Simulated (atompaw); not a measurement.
# PBEsol PAW (atompaw) dataset for silver (Ag), non-relativistic all-electron reference.

Input for atompaw 4.2.0.5:

```
Ag 47
GGA-PBESOL loggrid 1500 logderivrange -3 5 201
5 5 4 0 0 0
5 0 0.5
5 1 0
0 0 0
c
c
c
c
v
c
c
c
v
c
v
2
2.85 2.60 2.70 1.85
y
1.1
n
y
3.1
n
y
3.75
n
bloechl sinc
3 -0.5 troulliermartins
PWSCFOUT
UPFDX 0.0125d0 UPFXMIN -7.d0 UPFZMESH 47.d0
END
```

Command:

```bash
atompaw < Ag.input > Ag.log
```

Output (summary file):

```
[... start of the log left out ...]

 Exchange-correlation type: GGA, Perdew-Burke-Ernzerhof modified (PBEsol)

 Radial integration grid is logarithmic
 r0 =   1.8425370E-04 h =   8.6599239E-03   n =      1500 rmax =   8.0000000E+01

 Non-relativistic calculation

 SCatom converged in   1 iterations
   nz     =  47.00
   delta  =       8.157766866060E-18

 Valence Electron Orbital energies:
  n  l      occupancy      energy
   5  0      5.0000000E-01 -5.2266245E-01
   5  1      0.0000000E+00 -2.3387324E-01
   4  2      1.0000000E+01 -8.6151251E-01

 Total energy
   Total                    :   -10394.17401307639921
   Valence                  :     -344.06207234220255

 PAW parameters:
       lmax =            2
         rc =    2.8516381975514120
        irc =         1115
   rc_shape =    2.6150639483600138
    rc_vloc =    2.7072426538837662
    rc_core =    1.8654889902850436

iter nodes cp cpmin cpmax 999 1 5.2777635E+00 -1.0000000E+02 5.8392449E+00
iter nodes del 999 1 7.1773124045608681
bsolv iter cp 1000 5.6540687496580189
iter nodes cp cpmin cpmax 1000 1 5.6540687E+00 -1.0000000E+02 5.8392449E+00
iter nodes del 1000 1 4.5849872472435518
terminating projector 1000
```

The run stopped because the iteration for the Blöchl projector did not settle.

The run took about 0.56 s on one core of a shared server CPU.
